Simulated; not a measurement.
Bonds to the group Y in cubic cage (HSiO1.5)7(YSiO1.5). Isolated molecules, 0 K electronic values unless said otherwise. Each species was relaxed from one start; no search for lower structures was made at this level. Strings in code marks are SMILES.

Level of theory: PBE0-D3(BJ)/def2-SVP // PBE-D3(BJ)/def2-SVP run with an electronic-structure code.

```json
[
 {"species": "Y = isopropyl (cubic cage (HSiO1.5)7(isopropylSiO1.5))", "HOMO (eV)": "-8.46", "LUMO (eV)": "0.54"},
 {"species": "Y = n-butyl", "HOMO (eV)": "-8.71", "LUMO (eV)": "0.53"},
 {"species": "Y = vinyl (cubic cage (HSiO1.5)7(vinylSiO1.5))", "HOMO (eV)": "-8.22", "LUMO (eV)": "-0.61"},
 {"species": "Y = allyl", "HOMO (eV)": "[?]", "LUMO (eV)": "[?]"},
 {"species": "Y = trifluoromethyl", "HOMO (eV)": "[?]", "LUMO (eV)": "0.24"},
 {"species": "Y = cyclopentyl (cubic cage (HSiO1.5)7(cyclopentylSiO1.5))", "HOMO (eV)": "-8.63", "LUMO (eV)": "0.55"}
]
```

Q: Some entries are withheld; supply them.

A: 
- Y = allyl, HOMO (eV): -7.25
- Y = allyl, LUMO (eV): 0.21
- Y = trifluoromethyl, HOMO (eV): -9.16
